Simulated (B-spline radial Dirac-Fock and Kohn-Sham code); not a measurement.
**Scattering functions of Rn³⁸⁺**

System: radon as Rn³⁸⁺, configuration [Kr] 4d10 4f2.

The computed values come from a radial atomic solver: configuration-average Dirac-Fock orbitals. f₀ is the Fourier transform of the spherical electron density, S the Waller-Hartree incoherent function, and s = sin θ/λ.

| s (Å⁻¹) | f₀ | S |
| --- | --- | --- |
| 0 | 48.000 | 0.000 |
| 0.05 | 47.938 | 0.049 |
| 0.1 | 47.752 | 0.194 |
| 0.15 | 47.446 | 0.434 |
| 0.2 | 47.021 | 0.763 |
| 0.25 | 46.484 | 1.176 |
| 0.3 | 45.841 | 1.666 |
| 0.35 | 45.099 | 2.224 |
| 0.4 | 44.266 | 2.841 |
| 0.45 | 43.352 | 3.510 |
| 0.5 | 42.366 | 4.219 |
| 0.6 | 40.220 | 5.727 |
| 0.7 | 37.913 | 7.300 |
| 0.8 | 35.526 | 8.886 |
| 0.9 | 33.137 | 10.449 |
| 1 | 30.811 | 11.966 |
| 1.1 | 28.602 | 13.425 |
| 1.2 | 26.548 | 14.824 |
| 1.4 | 22.995 | 17.452 |
| 1.6 | 20.207 | 19.873 |
| 1.8 | 18.098 | 22.097 |
| 2 | 16.505 | 24.121 |
| 2.5 | 13.736 | 28.288 |
| 3 | 11.509 | 31.372 |
| 3.5 | 9.461 | 33.735 |
| 4 | 7.757 | 35.639 |
| 5 | 5.655 | 38.565 |
| 6 | 4.688 | 40.704 |

f₀ starts at the number of electrons, 48, and has fallen to half at s ≈ 1.34 Å⁻¹. The sum of ⟨r²⟩ over the electrons is 3.374 bohr².
